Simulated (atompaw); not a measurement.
## Plane-wave convergence, PAW (atompaw) potential for terbium (Tb)

| Quantity | Value |
| --- | --- |
| Element | terbium |
| Generator | atompaw 4.2.0.5 |
| Type | PAW |
| Functional | PBEsol |
| Relativity | scalar-relativistic |
| Frozen core | [Kr] 4d10 |
| Valence charge | 19 |
| Reference configuration | 4f9 5s2 5p6 5d0 6s1.5 6p0 (charge +0.5) |
| Partial waves | 5s (bound): rc 2.35 bohr; 6s (bound): rc 3.00 bohr; 5p (bound): rc 1.70 bohr; 6p (bound, empty): rc 3.00 bohr; 5d (bound, empty): rc 3.00 bohr; 5d channel at 4.6 Ry: rc 3.00 bohr; 4f (bound): rc 0.95 bohr; 4f channel at 0.45 Ry: rc 0.95 bohr |
| Local potential | bessel scheme, radius 2.50 bohr |
| Core correction | smooth core density matched at 1.80 bohr |
| Augmentation charge | sinc compensation charge, radius 2.25 bohr; PAW radius 3.00 bohr; waves and projectors: custom rrkj gramschmidtortho |

The pseudo-atom Hamiltonian at the reference potential is diagonalised in spherical Bessel functions j_l(qr) that vanish at 20 bohr, with q² up to the cutoff. All-electron valence levels (Ry): 5s -3.7181, 6s -0.4527, 5p -2.0517, 6p -0.2338, 5d -0.2950, 4f -0.4488.

**Question.** How do the lowest levels (Ry) of each channel move with the cutoff, and are there ghosts?

**Answer.**

| cutoff (Ry) | s #1 | s #2 | p #1 | p #2 | p #3 | d #1 | d #2 | f #1 | Σ f·Δε (mRy) |
| --- | --- | --- | --- | --- | --- | --- | --- | --- | --- |
| 8 | -3.7109 | -0.4527 | -1.5040 | -0.2337 | -0.0373 | -0.2886 | -0.0376 | 0.0163 | 7485.7 |
| 18 | -3.7180 | -0.4527 | -2.0400 | -0.2338 | -0.0373 | -0.2950 | -0.0378 | 0.0163 | 4255.0 |
| 35 | -3.7181 | -0.4527 | -2.0515 | -0.2338 | -0.0373 | -0.2950 | -0.0378 | 0.0163 | 4185.0 |
| 55 | -3.7181 | -0.4527 | -2.0517 | -0.2338 | -0.0373 | -0.2950 | -0.0378 | 0.0162 | 4183.8 |
| 90 | -3.7181 | -0.4527 | -2.0517 | -0.2338 | -0.0373 | -0.2950 | -0.0378 | -0.0193 | 3863.8 |
| 140 | -3.7181 | -0.4527 | -2.0517 | -0.2338 | -0.0373 | -0.2950 | -0.0378 | -0.4405 | 73.4 |
| 230 | -3.7181 | -0.4527 | -2.0517 | -0.2338 | -0.0373 | -0.2950 | -0.0378 | -0.4481 | 4.6 |
| 400 | -3.7181 | -0.4527 | -2.0517 | -0.2338 | -0.0373 | -0.2950 | -0.0378 | -0.4486 | 0.0 |

Result: no extra level below or beside the all-electron valence levels (s, p, d, f tested); 10 mRy is reached at 230 Ry and 1 mRy at over 300 Ry.

Time and hardware: the atompaw run behind this took 15 s of wall time on one thread (processor not recorded).
